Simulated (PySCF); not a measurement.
**How the electrostatic solvation energy scales with the dielectric constant**

System: C4H2ClFSi (SMILES C#C[Si](F)(Cl)C#C), singlet, geometry from GFN2-xTB. Level: M062X/6-31G run with PySCF. Sums are taken with unrounded values, so a last digit can differ.

IEF-PCM at a fixed geometry gives E(solvent) - E(gas) = -6.16 kcal/mol in water (ε = 78.3553). Other solvents: acetonitrile (ε = 35.688), 2-propanol (ε = 19.264), chloroform (ε = 4.7113), toluene (ε = 2.3741).

Question: Estimate the other solvents by scaling with f(ε) = (ε - 1)/(2ε + 1) (Onsager, for a dipole).

Answer: f = 0.4905 for water; each estimate is -6.16 × f(ε)/0.4905.
| solvent | f(ε) | estimate (kcal/mol) | IEF-PCM run (kcal/mol) |
|---|---|---|---|
| acetonitrile | 0.4793 | -6.02 | -6.01 |
| 2-propanol | 0.4621 | -5.81 | -5.78 |
| chloroform | 0.3561 | -4.47 | -4.38 |
| toluene | 0.2390 | -3.00 | -2.89 |
The scaling leaves out higher multipoles, the cavity's shape and the solute's polarisation. Cavity and dispersion terms are in neither column.
